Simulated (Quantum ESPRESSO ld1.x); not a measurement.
Hg21+, configuration [Kr] 4d10 4f13. All-electron calculation, Dirac Kohn-Sham, PBE, spin-unpolarised, spherical densities, point nucleus; open shells are shared between the two j in proportion to 2j + 1. Program: ld1.x of Quantum ESPRESSO 7.5.

Unscreened Slater integrals over Kohn-Sham orbitals (hartree). Large and small components are both included.

\begin{tabular}{lr}
integral & value \\ \hline
F0(4f7/2,4f7/2) & 2.0192 \\
F2(4f7/2,4f7/2) & 1.0323 \\
F4(4f7/2,4f7/2) & 0.66422 \\
F6(4f7/2,4f7/2) & 0.48289 \\
F0(4f7/2,4f5/2) & 2.0300 \\
F2(4f7/2,4f5/2) & 1.0368 \\
F4(4f7/2,4f5/2) & 0.66690 \\
G2(4f7/2,4f5/2) & 1.0308 \\
G4(4f7/2,4f5/2) & 0.66322 \\
G6(4f7/2,4f5/2) & 0.48216 \\
F0(4f7/2,4d5/2) & 2.0132 \\
F2(4f7/2,4d5/2) & 1.0042 \\
F4(4f7/2,4d5/2) & 0.65134 \\
G1(4f7/2,4d5/2) & 1.1248 \\
G3(4f7/2,4d5/2) & 0.73933 \\
G5(4f7/2,4d5/2) & 0.53235 \\
F0(4f7/2,4d3/2) & 2.0366 \\
F2(4f7/2,4d3/2) & 1.0176 \\
G3(4f7/2,4d3/2) & 0.75136 \\
G5(4f7/2,4d3/2) & 0.54013 \\
F0(4f7/2,4p3/2) & 2.0416 \\
F2(4f7/2,4p3/2) & 1.0310 \\
G2(4f7/2,4p3/2) & 0.87311 \\
G4(4f7/2,4p3/2) & 0.62049 \\
F0(4f5/2,4f5/2) & 2.0411 \\
F2(4f5/2,4f5/2) & 1.0416 \\
F4(4f5/2,4f5/2) & 0.66979 \\
F0(4f5/2,4d5/2) & 2.0236 \\
F2(4f5/2,4d5/2) & 1.0065 \\
F4(4f5/2,4d5/2) & 0.65201 \\
G1(4f5/2,4d5/2) & 1.1205 \\
G3(4f5/2,4d5/2) & 0.73691 \\
G5(4f5/2,4d5/2) & 0.53070 \\
F0(4f5/2,4d3/2) & 2.0475 \\
F2(4f5/2,4d3/2) & 1.0205 \\
G1(4f5/2,4d3/2) & 1.1513 \\
G3(4f5/2,4d3/2) & 0.75422 \\
F0(4f5/2,4p3/2) & 2.0524 \\
F2(4f5/2,4p3/2) & 1.0337 \\
G2(4f5/2,4p3/2) & 0.87095 \\
G4(4f5/2,4p3/2) & 0.61937 \\
F0(4d5/2,4d5/2) & 2.0310 \\
F2(4d5/2,4d5/2) & 1.0370 \\
F4(4d5/2,4d5/2) & 0.69882 \\
F0(4d5/2,4d3/2) & 2.0539 \\
F2(4d5/2,4d3/2) & 1.0465 \\
G2(4d5/2,4d3/2) & 1.0419 \\
G4(4d5/2,4d3/2) & 0.70228 \\
F0(4d5/2,4p3/2) & 2.0579 \\
F2(4d5/2,4p3/2) & 1.0585 \\
G1(4d5/2,4p3/2) & 1.3304 \\
G3(4d5/2,4p3/2) & 0.84234 \\
F0(4d3/2,4d3/2) & 2.0780 \\
F2(4d3/2,4d3/2) & 1.0579 \\
F0(4d3/2,4p3/2) & 2.0816 \\
F2(4d3/2,4p3/2) & 1.0684 \\
G1(4d3/2,4p3/2) & 1.3319 \\
G3(4d3/2,4p3/2) & 0.84535 \\
F0(4p3/2,4p3/2) & 2.0896 \\
F2(4p3/2,4p3/2) & 1.0921 \\
\end{tabular}

Time and hardware: the calculation behind this took 1.3 s of wall time on one thread (processor not recorded).
